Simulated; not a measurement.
Several starts with the same atoms were relaxed. C2H8Cl2Si2, drawn as CC[Si]([SiH3])(Cl)Cl. Multiplicity 1 throughout.

Atoms are numbered as in this geometry, which each start damages in one way:

```xyz
14

C     -1.5590    -0.7811    -0.6195
C     -1.1230    -0.1653     0.7043
Si     0.3214     1.0111     0.4779
Si     2.1010    -0.0867    -0.3095
Cl     0.8106     1.8531     2.3308
Cl    -0.1992     2.5408    -0.8547
H     -0.7317    -1.3731    -1.0644
H     -1.8717     0.0109    -1.3324
H     -2.4212    -1.4585    -0.4450
H     -0.8215    -0.9704     1.4070
H     -1.9720     0.3958     1.1482
H      1.7860    -0.6425    -1.6336
H      3.2344     0.8428    -0.4235
H      2.4461    -1.1769     0.6145
```
Charge 0, spin multiplicity 1.

The numbers are results of PBE/def2-TZVP, restricted, not measurements.

|  | start | first stationary point | final structure | point group | ΔE (kcal/mol) |
|---|---|---|---|---|---|
| A | bond C1-H9 stretched by 1.4 A | minimum | same bonds | C1 | 0.0 |
| B | bond C2-Si3 stretched by 0.5 A | minimum | same bonds | C1 | 0.0 |
| C | positions of Si3 and Cl5 exchanged | very flat minimum | complex of C2H5 + ClH3Si + ClSi (closest contact C···Cl 2.3 Å) | C1 | 121.8 |
| D | all coordinates scaled by 0.85 | minimum | same bonds | C1 | 0.0 |
| E | positions of C1 and Si3 exchanged | minimum | [SiH3]CC([SiH3])(Cl)Cl | C1 | 82.7 |
| F | all coordinates scaled by 1.40 | minimum | same bonds | C1 | 0.0 |
| G | every atom displaced at random, sigma 0.10 A | minimum | same bonds | C1 | 0.0 |

ΔE is the electronic energy of the final structure above the lowest one found. Bonds are judged by distance (1.2 times the sum of covalent radii, 1.32 for bridging hydrogen, 1.5 where pieces are held stiffly; atoms across a flat four-ring of two O, N, S or halogen bridges, and doubly bridged s-block atoms, are not joined). An optimiser finds the nearest stationary point, so a lower structure may exist.
C: Distances between the pieces and their soft modes are only loosely converged.
